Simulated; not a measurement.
Reaction (ligand exchange at the Si–N bond): `C[SiH](F)N[SiH3]` + `CCO` → `CCO[SiH](C)F` + `N[SiH3]`

Calculated with an electronic-structure code (gas phase, PBE0-D4/def2-TZVP geometries, no zero-point term in ΔE). CBS: MP2 limit from def2 TZ/QZ plus the TZ coupled-cluster correction, frozen cores. This one scheme is used for every species. Functionals use def2-TZVPP. B3LYP here is the variant with VWN-RPA as its local correlation; programs differ in this. One conformer a species, not always the lowest.

| species | B3LYP-D4 energy (Eh) |
| --- | --- |
| `C[SiH](F)N[SiH3]` | -776.80648 |
| `CCO` | -155.11881 |
| `CCO[SiH](C)F` | -584.60305 |
| `N[SiH3]` | -347.33620 |

Question: Work out ΔE.

Answer: ΔE = (-584.60305) + (-347.33620) − (-776.80648) − (-155.11881) = -0.01396 Eh = -0.38 eV. CCSD(T)/CBS gives -0.36 eV.

Largest T1 diagnostic among the species: 0.011.

In def2-TZVPP, CCSD(T) changes the Hartree–Fock value by +0.10 eV (the triples alone add +0.01 eV) and MP2 changes it by +0.09 eV.

Wall-clock times of runs on species here: PBE0-D4/def2-TZVP vibrational analysis (2 runs), 15 to 63 s each. They ran on 2 to 4 threads of Arm Neoverse V2 (where recorded). Some shared hosts; development build.
